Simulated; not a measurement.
Reactions of C2H8BFSi, SMILES `B[SiH](C)CF`.

Program: an electronic-structure code. Geometries: PBE0-D4/def2-TZVP. ΔE: electronic, gas phase. CCSD(T)/CBS is the MP2 limit (def2-TZVPP, def2-QZVPP) plus CCSD(T) − MP2 in def2-TZVPP, frozen cores. This one scheme is used for every species. Double bonds are as drawn, so ΔE can hold a change between cis and trans. DFT in def2-TZVPP. Elements past krypton have def2 core potentials. For Br, Ga, I outer-core shells are correlated without core-valence functions, which leaves a few kJ/mol of doubt a bond. Scalar relativity is left out up to krypton. One conformer a species, not always the lowest. Close contacts that the SMILES don't draw, and that count in the energies: Cl···B 2.33 Å in `B[Si](O)([SiH3])Cl`.

```
                                                                   reaction  MP2/CBS(def2) (eV)  PBE-D4 (eV)
                                `B[SiH](C)CF` + `BF` → `B[SiH](C)BF` + `CF`                0.09        -0.10
      `B[SiH](C)CF` + `[SiH3][SiH]1BO1` → `C[SiH]([SiH3])CF` + `B[SiH]1BO1`               -0.15        -0.29
`B[SiH](C)CF` + `O[Si]([SiH3])(S)Cl` → `C[SiH](S)CF` + `B[Si](O)([SiH3])Cl`                0.09        -0.07
                       `B[SiH](C)CF` + `CC(F)Br` → `BCC(F)Br` + `C[SiH2]CF`               -0.32        -0.22
                            `B[SiH](C)CF` + `ICCI` → `C[SiH](I)CF` + `BCCI`               -1.76        -1.60
        `B[SiH](C)CF` + `[OH][GaH][F]` → `C[SiH2]CF` + `[BH2][Ga]([OH])[F]`               -0.30        -0.22
                                  `B[SiH](C)CF` + H–F → `C[SiH](F)CF` + BH₃               -1.70        -1.44
         `B[SiH](C)CF` + `OB[SiH2][AlH2]` → `BOB[SiH2][AlH2]` + `C[SiH2]CF`               -1.48        -1.43
                        `B[SiH](C)CF` + `CC(O)O` → `B[SiH](C)C` + `OC(O)CF`               -0.24        -0.21
`B[SiH](C)CF` + `O/C([SiH3])=C(\O)S` → `B/C(O)=C(/O)[SiH3]` + `C[SiH](S)CF`               -1.87        -1.79
```

Problem. Give the CCSD(T)/CBS values in the same order. (Best estimate.)

Solution. The program gave: 0.03, -0.17, 0.12, -0.27, -1.65, -0.28, -1.64, -1.43, -0.23, -1.80 eV.

Largest T1 diagnostic: 0.021, for `B[SiH]1BO1`.

Wall times of runs on species here (2 to 14 atoms): PBE-D4/def2-TZVPP single point (28 runs), 0.2 to 4.4 s each on 2 to 4 threads, plus one NVIDIA H100 GPU for one of the runs; CCSD(T)/def2-QZVPP single point (4 runs), 0.75 to 16 s each on 2 threads; PBE0-D4/def2-TZVP relaxation (28 runs), 0.76 s to 2.9 min each on 2 to 4 threads, plus one NVIDIA H100 GPU for 2 of the runs; CCSD(T)/def2-TZVPP single point (28 runs), 0.25 s to 16 min each on 2 to 4 threads, plus one NVIDIA H100 GPU for 2 of the runs. They ran on various AMD EPYC, Arm Neoverse and Intel Xeon processors (where recorded). Some hosts and some GPUs were shared, so the times are rough. The program was a development build.
